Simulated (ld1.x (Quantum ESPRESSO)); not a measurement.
## Am (Z = 95): excitation energies, all-electron against TM

| Item | Value |
| --- | --- |
| Element | americium |
| Generator | ld1.x (Quantum ESPRESSO) 7.5 |
| Type | norm-conserving Troullier–Martins (Kleinman–Bylander form) |
| Functional | LDA (PZ) |
| Relativity | scalar-relativistic |
| Frozen core | [Xe] 4f14 5d10 |
| Valence charge | 17 |
| Reference configuration | 5f7 6s2 6p6 6d0.5 7s1.5 7p0 |
| Partial waves | 6p (bound): rc 1.80 bohr; 6d (bound): rc 4.20 bohr; 5f (bound): rc 0.95 bohr; 6s (bound): rc 1.66 bohr |
| Local potential | the s channel |
| Core correction | none |

Occupied shells without a wave of their own: 7s. They enter only through the test configuration that unscreens the potential.

Energies are relative to the spin-unpolarised reference configuration 5f7 6s2 6p6 6d0.5 7s1.5 7p0; without spin polarisation the order of configurations can differ from experiment. Spin-polarised rows fill each open shell by Hund’s rule, majority spin first. Not all tests gave a result: 1 of 9 tests not solved or not reliable. Left out of the table: 5f7 6s2 6p6 6d0 7s1 7p1 (pseudo-atom not self-consistent, printed error -2198 eV).

**Question.** Give the all-electron excitation energy and the error of the potential for: 5f7 6s2 6p6 6d0 7s2 7p0; 5f7 6s2 6p6 6d0 7s1 7p0; 5f7 6s2 6p6 6d0 7s0 7p0; 5f7 6s2 6p5 6d0 7s2 7p0; 5f8 6s2 6p6 6d0 7s0 7p0; 5f7 6s2 6p6 6d1 7s0 7p0; 5f7 6s2 6p6 6d0.5 7s1.5 7p0 (spin-polarised); 5f7 6s2 6p6 6d0 7s2 7p0 (spin-polarised).

**Answer.**

| valence configuration | charge | ΔE all-electron (eV) | error AE − PS (meV) |
| --- | --- | --- | --- |
| 5f7 6s2 6p6 6d0 7s2 7p0 | 0 | -1.367 | +61 |
| 5f7 6s2 6p6 6d0 7s1 7p0 | +1 | 5.279 | -84 |
| 5f7 6s2 6p6 6d0 7s0 7p0 | +2 | 17.418 | -321 |
| 5f7 6s2 6p5 6d0 7s2 7p0 | +1 | 26.317 | +59 |
| 5f8 6s2 6p6 6d0 7s0 7p0 | +1 | 6.929 | -248 |
| 5f7 6s2 6p6 6d1 7s0 7p0 | +1 | 7.688 | -229 |
| 5f7 6s2 6p6 6d0.5 7s1.5 7p0 (spin-polarised) | 0 | -6.042 | +6254 |
| 5f7 6s2 6p6 6d0 7s2 7p0 (spin-polarised) | 0 | -7.059 | +6244 |

These tests converged, but a pseudo level misses the all-electron one widely, so the file describes the atom poorly there or has found another state: 5f8 6s2 6p6 6d0 7s0 7p0: empty 7p by 2.7 eV.

Timing: the calculation behind this took 4.7 s of wall time on one thread (processor not recorded).
